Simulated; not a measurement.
Reaction (redistribution): `O[SiH](F)[TeH]` + `CC(F)[TeH]` → `C[Si](O)(F)[TeH]` + `FC[TeH]`

Program: an electronic-structure code. Geometries: PBE0-D4/def2-TZVP. ΔE: electronic, gas phase. CCSD(T)/CBS adds triple-zeta CCSD(T) − MP2 to the extrapolated MP2 energy (def2 sets, frozen cores). DFT in def2-TZVPP. def2 core potentials past Kr. For Te outer-core shells are correlated without core-valence functions, which leaves a few kJ/mol of doubt a bond. One conformer a species, not always the lowest.

```tsv
level	ΔE (kJ/mol)
PBE-D4	-48.4
B2PLYP	-46.0
PBE	-47.5
CCSD(T)/def2-TZVPP	-45.0
```

(1) What does CCSD(T)/CBS give? (Best estimate.)

Largest T1 diagnostic among the species: 0.012.

Answers

(1) Computed: -46.1 kJ/mol. The listed levels differ from it by -2.3, 0.1, -1.4, 1.1 kJ/mol.

CCSD(T)/CBS has its own doubt, a few kJ/mol and more with outer-core shells, so smaller differences from it don't rank the levels.

Wall times of runs on species here: CCSD(T)/def2-TZVPP single point (4 runs), 25 s to 3.1 min each. They ran on 2 to 4 threads of various AMD EPYC, Arm Neoverse and Intel Xeon processors. Shared hosts; development build.
